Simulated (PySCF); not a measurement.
ClFH₂Se₂Si, SMILES F[Si](Cl)([SeH])[SeH]. Heavy atoms are numbered as in [F:1][Si:2]([Cl:3])([SeH:4])[SeH:5]. Hydrogens are named by the atom that carries them.

The structure is a stationary point at ωB97X-D3(BJ)/def2-SVP. One conformer was computed; it need not be the lowest.

All values below come from PBE/def2-TZVP in PySCF.

ESP charges are fitted to the potential on shells at 1.4 to 2.0 van der Waals radii. Atomic charges (e), one atom of each kind:

```tsv
atom	ESP fit	meta-Löwdin	Löwdin	IAO
F1	-0.08	-0.47	0.03	-0.51
Si2	0.02	0.92	-0.76	1.02
Cl3	-0.02	-0.26	0.28	-0.28
Se4 (SeH)	-0.07	-0.19	0.16	-0.20
H on Se4	0.11	0.09	0.07	0.08
```

### Question
Give the Mayer and Wiberg (Löwdin basis) orders of the bonds. (The exact figures need the calculation; the answer reports its results.)

### Answer

```tsv
bond	Mayer	Wiberg
F1–Si2	1.16	1.73
Si2–Cl3	1.20	1.86
Si2–Se4	1.19	1.64
Si2–Se5	1.21	1.66
```
